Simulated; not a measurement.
Reactions of C6H10 (`CCC#CCC`).

Program: an electronic-structure code. Geometries: PBE0-D4/def2-TZVP. ΔE: electronic, gas phase. CBS: MP2 limit from def2 TZ/QZ plus the TZ coupled-cluster correction, frozen cores. This one scheme is used for every species, atoms too. No spin–orbit coupling; open shells (•) take unrestricted orbitals. Spin–orbit coupling would lower the free atoms: a little for C. Each species was taken in one conformer, which may not be the lowest.

Order these by ΔE at CCSD(T)/CBS, lowest first. (Estimate.)
A. `CCC#CCC` → 6 C• + 10 H•
B. `CCC#CCC` → `CC#CCC` + `[CH2]` (triplet)
C. `CCC#CCC` + `[NH2][AlH][Cl]` → `C[NH][AlH][Cl]` + `CC#CCC`
D. `CCC#CCC` → `C1C[C@@H]2C[C@@H]2C1`
E. `CCC#CCC` + `ClC1BC1` → `C[C@@H]1B[C@H]1Cl` + `CC#CCC`
F. `CCC#CCC` + H₂ → `C#CCC` + ethane
G. `CCC#CCC` + `CC(=N)N` → `C/N=C(\C)N` + `CC#CCC`
H. `CCC#CCC` → `CC1CC=CC1`

H (-105.6 kJ/mol), D (-78.3 kJ/mol), F (-41.6 kJ/mol), E (-0.1 kJ/mol), G (+27.9 kJ/mol), C (+42.2 kJ/mol), B (+434.7 kJ/mol), A (+6651.0 kJ/mol).

Largest T1 diagnostic: 0.012, for `CC(=N)N`.

Wall times of runs on species here: PBE0-D4/def2-TZVP vibrational analysis (12 runs), 0.15 s to 4.2 min each. They ran on 2 to 4 threads of various AMD EPYC, Arm Neoverse and Intel Xeon processors (where recorded), plus one NVIDIA H100 GPU for 3 of the runs. Some shared hosts and GPUs; development build.
